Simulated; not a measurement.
Cost and result up the ladder for Mn(dadMe)Br2 (C₄H₈Br₂MnN₂) (17 atoms). Total charge 0; sextet. Geometry: PBE-D4/def2-SVP.

```xyz
17

Mn    1.508    0.252   -0.205
N     0.004    0.369    1.298
C     0.246    0.596    2.706
C    -1.154   -0.063    0.877
C    -1.299   -0.349   -0.542
N    -0.216   -0.404   -1.268
C    -0.288   -0.603   -2.700
H     1.102   -0.039    3.018
H    -0.640    0.375    3.339
H     0.558    1.650    2.863
H    -2.011   -0.214    1.564
H    -2.307   -0.507   -0.976
H    -1.331   -0.705   -3.070
H     0.206    0.260   -3.195
H     0.294   -1.506   -2.978
Br    3.100   -1.091    0.934
Br    2.227    1.979   -1.665
```

The program on 4 threads of Arm Neoverse V2 on a shared host. Times are rough, and most runs start from the orbitals of an earlier one. PBE0-D4/def2-TZVP serves as the yardstick here, not as an exact answer. Differences are given only for rows in sets of like size (and for xTB, whose basis is part of the method), since another set adds its own error. Binding counts from free atoms at the same level (Mn sextet, N quartet, C triplet, H doublet, Br doublet; other spins of the atoms weren't run), without zero-point energy or a counterpoise term.

Run but left out: PBE-QIDH/def2-TZVP, MP2/def2-SVP (⟨S²⟩ 8.91 to 9.39, where a pure state has 8.75).

```
                            level  functions  wall time
                  PBE-D4/def2-SVP        219      9.5 s
                 PBE0-D4/def2-SVP        219       16 s
r2SCAN-D4/def2-TZVP (with forces)        375       47 s
                PBE0-D4/def2-TZVP        375       81 s
   B97M-V/def2-TZVP (with forces)        375       91 s
```

Question: Estimate what each level gives for the binding energy per atom (eV).

Answer: 
```
                            level  binding energy per atom (eV)  difference from PBE0-D4/def2-TZVP (eV)
                  PBE-D4/def2-SVP                          4.18                                       –
                 PBE0-D4/def2-SVP                          4.05                                       –
r2SCAN-D4/def2-TZVP (with forces)                          4.00                                    0.00
                PBE0-D4/def2-TZVP                          4.00                                    0.00
   B97M-V/def2-TZVP (with forces)                          3.96                                   -0.04
```
